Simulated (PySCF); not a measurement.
Trends in electronic spectra. Method: PySCF, TDDFT PBE0/def2-SVPD, vertical, gas phase, core orbitals frozen in the response. Geometries: PBE0-D3(BJ)/def2-SVP; one conformer of each isolated species. Triplets are in the Tamm–Dancoff approximation. Atoms past krypton carry core potentials; spin–orbit coupling is left out.

Question: Rank by computed lowest singlet excitation energy, highest first.
A. `FCC1=C([SiH]2OCCO2)SC=C1`
B. `[AlH2-]([O]C)[N+]#CC`
C. `C(OC=O)C#[N+][BH3-]`
D. `C[N]=[Nb]([S]C)([S]C)[S]C`
E. `C#C[SiH2]P[SiH3]`
F. `CC(C)O[C@@H](C)[C@H](F)C#N`

Answer: F (6.54 eV), E (5.69 eV), A (5.52 eV), C (5.08 eV), B (4.87 eV), D (3.58 eV).

```tsv
SMILES	S1 (eV)	T1 (eV)	LUMO (eV)	f (S1)	first f ≥ 0.01 (nm)	S1 mainly
CC(C)O[C@@H](C)[C@H](F)C#N	6.54	6.01	-0.24	0.009	167	H→L (95%)
C#C[SiH2]P[SiH3]	5.69	4.66	-0.59	0.013	218	H→L+1 (52%)
FCc1ccsc1[SiH]1OCCO1	5.52	3.69	-0.95	0.106	225	H→L (58%)
[BH3-][N+]#CCOC=O	5.08	–	-1.46	0.004	229	H→L (88%)
CC#[N+][AlH2-][O]C	4.87	4.79	-0.95	0.002	245	H→L (98%)
C[N]=[Nb]([S]C)([S]C)[S]C	3.58	3.23	-1.65	0.010	347	H→L (82%)
```

H and L stand for HOMO and LUMO; a dash means that no computed state gives the value.

- `CC(C)O[C@@H](C)[C@H](F)C#N`: Löwdin shares by element: HOMO oxygen 54%, carbon 24% or more (atoms not listed hold the other 22%); LUMO carbon 41% or more, nitrogen 29%, fluorine 12% (atoms not listed hold the other 18%).
- `C#C[SiH2]P[SiH3]`: Löwdin shares by element: HOMO phosphorus 59%, silicon 16%, carbon 8% or more (atoms not listed hold the other 17%); LUMO carbon 46%, phosphorus 19%, silicon 17% or more (atoms not listed hold the other 18%).
- `FCc1ccsc1[SiH]1OCCO1`: Löwdin shares by element: HOMO carbon 68% or more, sulfur 10% (atoms not listed hold the other 22%); LUMO carbon 54% or more, sulfur 21% (atoms not listed hold the other 26%).
- `[BH3-][N+]#CCOC=O`: Löwdin shares by element: HOMO hydrogen 40% or more, boron 38%, nitrogen 10%; LUMO carbon 44%, nitrogen 25% (atoms not listed hold the other 31%).
- `CC#[N+][AlH2-][O]C`: Löwdin shares by element: HOMO oxygen 35%, hydrogen 30% or more, aluminium 20%; LUMO carbon 46% or more, nitrogen 36%, hydrogen 5% or more.
- `C[N]=[Nb]([S]C)([S]C)[S]C`: for S1 the Löwdin share of niobium is at most 5% in HOMO and 50% in LUMO.

Cost: 6 timed runs behind this (TDDFT PBE0/def2-SVPD; inputs of 12 to 22 atoms) took 28 s to 5.5 min of wall time each (median 2.4 min), on 1 to 2 threads of various Arm Neoverse and Intel Xeon processors (where recorded). Some hosts were shared with other jobs.
